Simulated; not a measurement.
Isomers of C₃H₉BSi, relaxed with PBE0-D4/def2-TZVP; electronic energies, one conformer each and not always the lowest. Functionals use def2-TZVPP; CBS adds triple-zeta CCSD(T) − MP2 to the MP2 limit of def2-TZVPP and def2-QZVPP.

(1) Order them by energy at frozen-core CCSD(T)/CBS, lowest first. (Estimate.)
A. `CB/C=C/[SiH3]`
B. `C=C([SiH3])BC`
C. `C[SiH]1BCC1`
D. `BC[SiH]1CC1`
E. `C=CB(C)[SiH3]`
F. `CC1([SiH3])BC1`

(2) How do HF/CBS(def2), r2SCAN-D4, B3LYP-D4, B3LYP place them (kcal/mol, against `C=C([SiH3])BC`)? (Best estimate.)

## Answers

(1) B (0.0 kcal/mol), A (1.5 kcal/mol), E (5.3 kcal/mol), C (7.2 kcal/mol), D (10.8 kcal/mol), F (21.1 kcal/mol).

(2) The calculation gave: 
```json
{"isomer": "`CB/C=C/[SiH3]`", "HF/CBS(def2)": "0.9", "r2SCAN-D4": "1.3", "B3LYP-D4": "1.3", "B3LYP": "0.4"}
{"isomer": "`C=CB(C)[SiH3]`", "HF/CBS(def2)": "7.2", "r2SCAN-D4": "4.2", "B3LYP-D4": "4.8", "B3LYP": "4.4"}
{"isomer": "`CC1([SiH3])BC1`", "HF/CBS(def2)": "26.2", "r2SCAN-D4": "18.6", "B3LYP-D4": "22.7", "B3LYP": "23.1"}
{"isomer": "`BC[SiH]1CC1`", "HF/CBS(def2)": "22.4", "r2SCAN-D4": "6.4", "B3LYP-D4": "13.2", "B3LYP": "13.4"}
{"isomer": "`C[SiH]1BCC1`", "HF/CBS(def2)": "15.0", "r2SCAN-D4": "5.6", "B3LYP-D4": "10.4", "B3LYP": "10.5"}
```

B3LYP here is the variant with VWN-RPA as its local correlation; programs differ in this.

Wall-clock times of runs on species here (14 atoms): PBE0-D4/def2-TZVPP single point (6 runs), 3.4 to 6.5 s each; B3LYP-D4/def2-TZVPP single point (6 runs), 5.5 to 11 s each; PBE0-D4/def2-TZVP relaxation (6 runs), 41 to 67 s each; PBE0-D4/def2-TZVP vibrational analysis, 4.2 min. They ran on 4 threads of various AMD EPYC and Arm Neoverse processors. The hosts were shared with other jobs. The program was a development build.
